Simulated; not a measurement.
Sg I, 106 electrons, occupied as [Rn] 5f14 6d(up 3.5, down 0.5) 7s2 (fractional occupations, a model configuration). All-electron calculation, scalar-relativistic Kohn-Sham, LDA (Slater exchange, Perdew-Wang correlation), spin-polarised, spherical densities, point nucleus. Program: a radial shooting solver on a logarithmic mesh with Libxc functionals.

Normalised radial functions P(r) = r R(r), r in bohr:

| r | 6d down |
|---|---|
| 0.0005552 | 0.0000 |
| 0.0006463 | 0.0000 |
| 0.0007585 | 0.0000 |
| 0.0008901 | 0.0000 |
| 0.001045 | 0.0000 |
| 0.001216 | 0.0000 |
| 0.001427 | 0.0000 |
| 0.001675 | 0.0001 |
| 0.001965 | 0.0001 |
| 0.002288 | 0.0001 |
| 0.002685 | 0.0002 |
| 0.00315 | 0.0003 |
| 0.003697 | 0.0005 |
| 0.004304 | 0.0007 |
| 0.005051 | 0.0010 |
| 0.005927 | 0.0015 |
| 0.006956 | 0.0023 |
| 0.008097 | 0.0033 |
| 0.009502 | 0.0050 |
| 0.01115 | 0.0073 |
| 0.01309 | 0.0107 |
| 0.01523 | 0.0151 |
| 0.01788 | 0.0216 |
| 0.02098 | 0.0305 |
| 0.02462 | 0.0422 |
| 0.02866 | 0.0563 |
| 0.03363 | 0.0743 |
| 0.03947 | 0.0951 |
| 0.04632 | 0.1170 |
| 0.05392 | 0.1362 |
| 0.06328 | 0.1502 |
| 0.07426 | 0.1520 |
| 0.08714 | 0.1352 |
| 0.1014 | 0.0974 |
| 0.119 | 0.0341 |
| 0.1397 | -0.0468 |
| 0.1639 | -0.1298 |
| 0.1909 | -0.1894 |
| 0.224 | -0.2077 |
| 0.2628 | -0.1635 |
| 0.3084 | -0.0572 |
| 0.3591 | 0.0796 |
| 0.4214 | 0.2191 |
| 0.4945 | 0.3043 |
| 0.5803 | 0.2971 |
| 0.6756 | 0.1964 |
| 0.7928 | 0.0133 |
| 0.9303 | -0.2066 |
| 1.092 | -0.4158 |
| 1.271 | -0.5707 |
| 1.492 | -0.6686 |
| 1.75 | -0.6975 |
| 2.054 | -0.6688 |
| 2.391 | -0.6044 |
| 2.806 | -0.5145 |
| 3.293 | -0.4161 |
| 3.864 | -0.3195 |
| 4.499 | -0.2358 |
| 5.279 | -0.1608 |
| 6.195 | -0.1017 |
| 7.27 | -0.0590 |
| 8.464 | -0.0321 |
| 9.932 | -0.0152 |

6d down: eigenvalue -3.056 eV, 3 radial nodes at r = 0.128, 0.330, 0.801 bohr, <r> = 2.42 bohr, 90 % of the charge inside 3.91 bohr.

The calculation behind this took 0.55 s (wall time) on one thread (processor not recorded).
